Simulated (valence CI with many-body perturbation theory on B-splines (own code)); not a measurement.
**Rn LVI: electric-dipole lines**

Computed by configuration interaction combined with many-body perturbation theory (CI+MBPT): three valence electrons over a frozen Dirac-Fock core [Ar] 3d10, a basis of 11 s, 11 p, 10 d, 8 f, 5 g, 2 h functions for each j, with the one-electron correlation potential Σ1, the two-electron term Σ2, the three-electron term Σ3, Breit, model QED; selected CI, second order for the rest, scaled by the run's own slope (own B-spline code, finite nucleus).

The last digits are not significant, and no measured levels were compared; by estimate large intervals hold to a few tenths of a per cent, small ones and those within an open d or f shell to about a per cent.

Lines 101 to 150 of 564 in falling wavelength, among levels below 93.990 Ry, chosen from the strongest by gf and those to the six lowest levels. Wavelengths and rates use the calculated energies. Electric multipoles are in the length gauge with retardation, E1 and E2 with the static RPA response of the core. Weak lines are less certain than strong ones. Lines between different terms over intervals too small for the method are left out, as are lines whose strength nearly cancels. Where a level lies close to another of its J and parity, the split of strength between their lines is uncertain. The highest levels of a list are the least certain.

Levels are named by their leading jj configuration (3d3/2^4 stands for four electrons in 3d with j = 3/2), which in mixed levels can hold well under half, so a name can repeat and another be missing. Letters in brackets count levels of one name in rising energy.

| λ vac (nm) | Upper | Lower | A (s⁻¹) | S (a.u.) with core polarisation | S without |
| --- | --- | --- | --- | --- | --- |
| 5.426 | (4s 4p3/2 4d5/2) J=3/2 [a] | (4s 4p3/2^2) J=3/2 | 1.68e+11 | 5.31e-02 | 5.56e-02 |
| 5.424 | (4p1/2 4p3/2 4f7/2) J=5/2 [a] | (4p1/2 4p3/2 4d5/2) J=3/2 [a] | 3.05e+11 | 1.44e-01 | 1.51e-01 |
| 5.408 | (4p1/2 4p3/2 4f7/2) J=7/2 [a] | (4p1/2 4p3/2 4d5/2) J=7/2 [a] | 8.12e+10 | 5.07e-02 | 5.30e-02 |
| 5.406 | (4s 4d3/2 4f7/2) J=9/2 [a] | (4s 4d3/2 4d5/2) J=7/2 [a] | 2.21e+11 | 1.72e-01 | 1.80e-01 |
| 5.399 | (4s 4d3/2 4f7/2) J=11/2 | (4s 4d3/2 4d5/2) J=9/2 | 1.99e+11 | 1.86e-01 | 1.94e-01 |
| 5.366 | (4s 4p3/2 4f7/2) J=3/2 | (4s 4p3/2 4d5/2) J=3/2 [a] | 2.19e+11 | 6.68e-02 | 7.00e-02 |
| 5.345 | (4p1/2 4d3/2 4d5/2) J=7/2 [a] | (4p1/2 4p3/2 4d3/2) J=7/2 | 7.91e+10 | 4.77e-02 | 5.00e-02 |
| 5.337 | (4p1/2 4p3/2 4f7/2) J=9/2 [b] | (4p1/2 4p3/2 4d5/2) J=9/2 | 1.53e+11 | 1.15e-01 | 1.20e-01 |
| 5.334 | (4p1/2 4p3/2 4f7/2) J=11/2 | (4p1/2 4p3/2 4d5/2) J=9/2 | 3.18e+11 | 2.86e-01 | 2.99e-01 |
| 5.327 | (4s 4p3/2 4f7/2) J=9/2 [a] | (4s 4p3/2 4d5/2) J=9/2 | 6.55e+10 | 4.89e-02 | 5.11e-02 |
| 5.312 | (4s 4d5/2^2) J=5/2 | (4s 4p3/2 4d5/2) J=3/2 [b] | 4.28e+11 | 1.90e-01 | 1.99e-01 |
| 5.310 | (4s 4d5/2 4f5/2) J=7/2 [b] | (4s 4p3/2 4f5/2) J=5/2 | 1.34e+11 | 7.89e-02 | 8.27e-02 |
| 5.304 | (4p1/2 4p3/2 4f7/2) J=9/2 [a] | (4p1/2 4p3/2 4d5/2) J=7/2 [a] | 3.93e+11 | 2.89e-01 | 3.03e-01 |
| 5.291 | (4s 4p3/2 4f5/2) J=5/2 | (4s 4p3/2 4d5/2) J=5/2 [a] | 1.20e+11 | 5.27e-02 | 5.52e-02 |
| 5.291 | (4s 4d3/2 4d5/2) J=5/2 [c] | (4s 4p3/2 4d3/2) J=5/2 [b] | 9.58e+10 | 4.20e-02 | 4.40e-02 |
| 5.277 | (4s 4d5/2^2) J=3/2 | (4s 4p3/2 4d5/2) J=5/2 [b] | 1.39e+11 | 4.04e-02 | 4.24e-02 |
| 5.275 | (4p1/2 4d3/2 4d5/2) J=9/2 | (4p1/2 4p3/2 4d3/2) J=7/2 | 1.02e+11 | 7.38e-02 | 7.74e-02 |
| 5.273 | (4s 4d5/2 4f5/2) J=5/2 [b] | (4s 4p3/2 4f5/2) J=3/2 [c] | 1.94e+11 | 8.42e-02 | 8.83e-02 |
| 5.260 | (4p1/2 4p3/2 4f7/2) J=5/2 [b] | (4p1/2 4p3/2 4d5/2) J=5/2 [a] | 2.90e+11 | 1.25e-01 | 1.31e-01 |
| 5.247 | (4p1/2 4p3/2 4f7/2) J=3/2 | (4p1/2 4p3/2 4d5/2) J=3/2 [a] | 2.90e+11 | 8.28e-02 | 8.67e-02 |
| 5.246 | (4p1/2 4d5/2^2) J=3/2 | (4p1/2 4p3/2 4d5/2) J=1/2 | 4.72e+11 | 1.35e-01 | 1.41e-01 |
| 5.246 | (4s 4d5/2 4f5/2) J=3/2 [b] | (4s 4p3/2 4f5/2) J=3/2 [c] | 1.97e+11 | 5.63e-02 | 5.90e-02 |
| 5.244 | (4p1/2 4p3/2 4f7/2) J=9/2 [b] | (4p1/2 4p3/2 4d5/2) J=7/2 [a] | 5.46e+10 | 3.89e-02 | 4.07e-02 |
| 5.243 | (4s 4p3/2 4f7/2) J=11/2 | (4s 4p3/2 4d5/2) J=9/2 | 4.14e+11 | 3.53e-01 | 3.69e-01 |
| 5.235 | (4p1/2 4d3/2 4d5/2) J=5/2 [b] | (4p1/2 4p3/2 4d3/2) J=5/2 [b] | 8.72e+10 | 3.70e-02 | 3.88e-02 |
| 5.234 | (4p1/2 4d5/2^2) J=5/2 | (4p1/2 4p3/2 4d5/2) J=3/2 [b] | 4.02e+11 | 1.71e-01 | 1.79e-01 |
| 5.233 | (4s 4d5/2 4f5/2) J=5/2 [b] | (4s 4p3/2 4f5/2) J=5/2 | 1.64e+11 | 6.96e-02 | 7.30e-02 |
| 5.217 | (4s 4p3/2 4f7/2) J=9/2 [b] | (4s 4p3/2 4d5/2) J=7/2 [a] | 3.42e+11 | 2.39e-01 | 2.51e-01 |
| 5.215 | (4s 4d5/2 4f5/2) J=11/2 | (4s 4p3/2 4f5/2) J=9/2 | 4.69e+11 | 3.94e-01 | 4.12e-01 |
| 5.211 | (4s 4d5/2^2) J=7/2 | (4s 4p3/2 4d5/2) J=5/2 [b] | 1.16e+12 | 6.46e-01 | 6.77e-01 |
| 5.204 | (4s 4d3/2 4d5/2) J=7/2 [a] | (4s 4p3/2 4d3/2) J=7/2 | 7.46e+10 | 4.15e-02 | 4.35e-02 |
| 5.201 | (4p1/2 4p3/2 4d5/2) J=3/2 [a] | (4p1/2 4p3/2^2) J=3/2 | 2.63e+11 | 7.31e-02 | 7.66e-02 |
| 5.197 | (4p1/2 4p3/2 4d5/2) J=5/2 [a] | (4p1/2 4p3/2^2) J=5/2 | 2.51e+11 | 1.04e-01 | 1.09e-01 |
| 5.192 | (4p1/2 4p3/2 4f5/2) J=7/2 [b] | (4p1/2 4p3/2 4d5/2) J=7/2 [a] | 7.61e+10 | 4.20e-02 | 4.41e-02 |
| 5.187 | (4p1/2 4d3/2 4d5/2) J=5/2 [b] | (4p1/2 4p3/2 4d3/2) J=3/2 [b] | 1.05e+11 | 4.32e-02 | 4.53e-02 |
| 5.186 | (4s 4d5/2^2) J=3/2 | (4s 4p3/2 4d5/2) J=3/2 [b] | 2.89e+11 | 7.95e-02 | 8.35e-02 |
| 5.183 | (4s 4d5/2^2) J=9/2 | (4s 4p3/2 4d5/2) J=7/2 [b] | 6.00e+11 | 4.13e-01 | 4.32e-01 |
| 5.176 | (4s 4p3/2 4f7/2) J=5/2 [b] | (4s 4p3/2 4d5/2) J=3/2 [a] | 1.45e+11 | 5.97e-02 | 6.26e-02 |
| 5.168 | (4p1/2 4d5/2^2) J=9/2 | (4p1/2 4p3/2 4d5/2) J=7/2 [b] | 1.00e+12 | 6.84e-01 | 7.16e-01 |
| 5.165 | (4s 4d3/2 4d5/2) J=1/2 | (4s 4p3/2 4d3/2) J=1/2 [b] | 4.08e+11 | 5.55e-02 | 5.82e-02 |
| 5.164 | (4s 4d5/2 4f7/2) J=9/2 | (4s 4p3/2 4f5/2) J=9/2 | 2.34e+11 | 1.59e-01 | 1.67e-01 |
| 5.158 | (4s 4p1/2 4d5/2) J=5/2 [a] | (4s 4p1/2 4p3/2) J=5/2 | 1.99e+10 | 8.10e-03 | 8.51e-03 |
| 5.156 | (4s 4d5/2 4f5/2) J=7/2 [b] | (4s 4p3/2 4f7/2) J=5/2 [a] | 2.68e+11 | 1.45e-01 | 1.52e-01 |
| 5.154 | (4s 4p1/2 4d5/2) J=3/2 | (4s 4p1/2 4p3/2) J=1/2 | 3.98e+11 | 1.08e-01 | 1.13e-01 |
| 5.148 | (4s 4p1/2 4d5/2) J=5/2 [b] | (4s 4p1/2 4p3/2) J=3/2 [b] | 3.72e+11 | 1.50e-01 | 1.58e-01 |
| 5.148 | (4p1/2 4d5/2^2) J=7/2 | (4p1/2 4p3/2 4d5/2) J=5/2 [b] | 1.28e+12 | 6.87e-01 | 7.20e-01 |
| 5.146 | (4p1/2 4d5/2^2) J=5/2 | (4p1/2 4p3/2 4d5/2) J=7/2 [b] | 1.33e+11 | 5.38e-02 | 5.64e-02 |
| 5.146 | (4p1/2 4d3/2 4d5/2) J=5/2 [a] | (4p1/2 4p3/2 4d3/2) J=3/2 [a] | 1.43e+11 | 5.75e-02 | 6.04e-02 |
| 5.141 | (4p1/2 4d3/2 4d5/2) J=7/2 [a] | (4p1/2 4p3/2 4d3/2) J=5/2 [a] | 1.77e+11 | 9.52e-02 | 9.98e-02 |
| 5.134 | (4s 4d5/2 4f7/2) J=13/2 | (4s 4p3/2 4f7/2) J=11/2 | 5.68e+11 | 5.31e-01 | 5.57e-01 |

Run time: the run behind this took 98 s of wall time on one thread of Arm Neoverse V1. The host was shared, so the time is rough.
